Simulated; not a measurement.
Input (CCSD(T)/aug-cc-pV(D+d)Z): A basis named .json is the Basis Set Exchange file of that set.

Input:
```yaml
crystal:
  periodic: [false, false, false]
  atoms:
    - {symbol: Cl, position_ang: [-0.00000000, -0.00000000, -1.35530721]}
    - {symbol: Cl, position_ang: [0.00000000, 0.00000000, 1.35530721]}
basis:
  gaussian:
    orbitals: aug-cc-pV_D+d_Z.json
total_charge: -1
magnetization: {spin_polarized: true, initial_magnetization: 1}
correlation: {method: ccsd_t, electrons: outside_noble_gas}
output: {forces: true}
```

End of the output:

```
mean field evaluation 8: about -25008.8575 eV, gradient 5.7e-4 eV
mean field evaluation 16: about -25007.6264 eV, gradient 7.0e0 eV
mean field evaluation 32: about -25008.8484 eV, gradient 6.8e-1 eV
mean field evaluation 64: about -25006.1778 eV, gradient 3.3e-4 eV
mean field evaluation 96: about -25007.2086 eV, gradient 1.0e0 eV
mean field evaluation 128: about -25005.2799 eV, gradient 3.0e0 eV
mean field -25008.85746393 eV, -919.0585601871 hartree, gradient 3.0e-6 eV, S^2 0.771989; 9 other end points of the search recorded, 0 dependent functions left out
determinant -25008.85746393 eV, -919.0585601871 hartree, with singles and doubles -25018.01672228 eV, -919.3951567229 hartree
determinant -25007.22860588 eV, -918.9987007576 hartree, with singles and doubles -25016.53036539 eV, -919.3405341149 hartree
determinant -25006.17779529 eV, -918.9600841809 hartree, with singles and doubles -25015.62458665 eV, -919.3072473602 hartree
determinant -25005.36253417 eV, -918.9301238873 hartree, with singles and doubles -25014.88323779 eV, -919.2800032918 hartree
10 core orbitals not correlated
reference -25008.85746393 eV, -919.0585601871 hartree; 8, 7 occupied and 46, 47 virtual orbitals, 600 factors
densities: 0.28 GiB planned
second order -8.38608476 eV of doubles, -0.00000000 eV of singles
coupled cluster: 0.22 GiB planned
cycle   1  -9.15936340 eV  change   -1.1e-4 eV  update   3.0e-4
cycle   2  -9.15938147 eV  change   -1.8e-5 eV  update   2.0e-4
cycle   3  -9.15935101 eV  change    3.0e-5 eV  update   6.7e-5
cycle   4  -9.15935556 eV  change   -4.6e-6 eV  update   1.7e-5
cycle   5  -9.15937324 eV  change   -1.8e-5 eV  update   4.8e-6
cycle   6  -9.15937899 eV  change   -5.8e-6 eV  update   1.5e-6
cycle   7  -9.15937895 eV  change    3.7e-8 eV  update   6.2e-7
cycle   8  -9.15937809 eV  change    8.6e-7 eV  update   2.3e-7
perturbative correction -0.27551214 eV, -0.0101248845 hartree
the calculation of the forces begins
Total energy: -25018.29235417 eV, -919.4052860081 hartree
Atom 0 at    -0.000000    -0.000000    -1.355307 Å, force     0.000000     0.000000     0.203084 eV/Å
Atom 1 at     0.000000     0.000000     1.355307 Å, force     0.000000    -0.000000    -0.203084 eV/Å
Dipole moment:    -0.000000     0.000000     0.000000 e Å
```
